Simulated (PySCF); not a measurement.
Order these species by their calculated properties.

Species are written as SMILES; each is one conformer at its optimised geometry, gas phase, non-relativistic unless stated. Electronic properties by PySCF.

Dipoles, sizes and rotational constants follow the conformer. The torsions of the flexible species, by atom-mapped SMILES:
- `[CH3:1][C:2](=[S:3])[C:4]([F:5])([F:6])[F:7]`: C1–C2–C4–F5 59°
- `[CH3:1][CH2:2][C@H:3]([CH3:4])[n:5]1[n:6][cH:7][p:8][c:9]1[F:10]`: C1–C2–C3–C4 -176°, C2–C3–N5–N6 60°
- `[CH3:1][CH2:2][P:3]([SiH2:4][CH3:5])[C:6]([F:7])([F:8])[F:9]`: C1–C2–P3–Si4 177°, C2–P3–Si4–C5 -178°, C2–P3–C6–F7 -75°
- `[CH2:1]=[C:2]1[CH:3]=[C:4]([CH3:5])[C:6]([CH2:7][Cl:8])=[CH:9]1`: C4–C6–C7–Cl8 -76°
- `[CH2:1]=[CH:2][CH:3]([CH:4]=[CH2:5])[C:6]([CH3:7])([CH3:8])[CH3:9]`: C1–C2–C3–C4 -123°, C2–C3–C4–C5 121°, C2–C3–C6–C7 60°
- `[O:1]=[CH:2][c:3]1[cH:4][cH:5][cH:6][c:7]([S:8](=[O:9])(=[O:10])[Cl:11])[cH:12]1`: O1–C2–C3–C4 -179°, C6–C7–S8–O9 158°
- `[OH:1][c:2]1[cH:3][c:4]2[nH:5][cH:6][cH:7][c:8]2[s:9]1`: H–O1–C2–C3 0°
- `[H]/[N:6]=[C:4](/[CH2:3][N:2]=[CH2:1])[CH3:5]`: C1–N2–C3–C4 121°, N2–C3–C4–C5 54°

The conformers of `[H]/N=C\C1=C(F)N(C)CC1` aren't listed.

Question: Rank by HOMO–LUMO gap, lowest first (PBE0/pcSseg-1 at GFN2-xTB geometries).
A. `CC[C@H](C)N1N=CP=C1F`
B. `CCP([SiH2]C)C(F)(F)F`
C. `C=C1C=C(C)C(CCl)=C1`
D. `FC(F)(F)C(C)=S`
E. `[H]/N=C\C1=C(F)N(C)CC1`
F. `CC(C(C=C)C=C)(C)C`
G. `[SiH4]`
H. `O=Cc1cccc(S(=O)(=O)Cl)c1`

Answer: D (4.20 eV), C (4.41 eV), E (5.39 eV), H (5.50 eV), A (6.62 eV), F (7.24 eV), B (7.44 eV), G (11.22 eV).

Question: Rank by smallest rotational constant, lowest first (GFN2-xTB).
A. `FC(F)(F)C(=S)C`
B. `O=Cc1cccc(S(=O)(=O)Cl)c1`
C. `CCP([SiH2]C)C(F)(F)F`
D. `CC[C@H](C)n1ncpc1F`
E. `[H]/N=C(\C)CN=C`
F. `Oc1cc2[nH]ccc2s1`
G. `C(/C#C)=C(/C)C#N`

Answer: B (0.411 GHz), C (0.687 GHz), D (0.807 GHz), F (0.869 GHz), G (1.258 GHz), A (1.453 GHz), E (2.001 GHz).

Question: Rank by dipole moment, lowest first (PBE0/pcSseg-1 at GFN2-xTB geometries).
A. `C=CC(C=C)C(C)(C)C`
B. `[SiH4]`
C. `S=C(C(F)(F)F)C`
D. `C=NC/C(=N/[H])C`
E. `OC1=CC2=C(C=CN2)S1`
F. `O=CC1=CC(S(=O)(=O)Cl)=CC=C1`
G. `C#C/C=C(\C)C#N`

Answer: B (0.00 D), A (0.32 D), D (0.89 D), C (2.29 D), E (3.74 D), G (4.01 D), F (5.97 D).

Give the two extremes of that set in atomic units.

`[SiH4]`: 0.00 au; `O=Cc1cccc(S(=O)(=O)Cl)c1`: 2.35 au.

Question: Rank by HOMO energy, highest first (PBE0/pcSseg-1 at GFN2-xTB geometries).
A. `C[SiH2]P(CC)C(F)(F)F`
B. `O=CC1=CC(S(=O)(=O)Cl)=CC=C1`
C. `C(/C=C(\C)C#N)#C`
D. `[H]/N=C\C1=C(F)N(C)CC1`

Answer: D (-5.72 eV), A (-7.39 eV), C (-7.53 eV), B (-8.21 eV).

Timing: 11 timed runs behind this (PBE0/pcSseg-1 NMR shielding; inputs of 5 to 25 atoms) took 1.7 s to 1.7 min of wall time each (median 32 s), on one thread of Arm Neoverse N1 or Arm Neoverse V2 (where recorded). Some hosts were shared with other jobs.
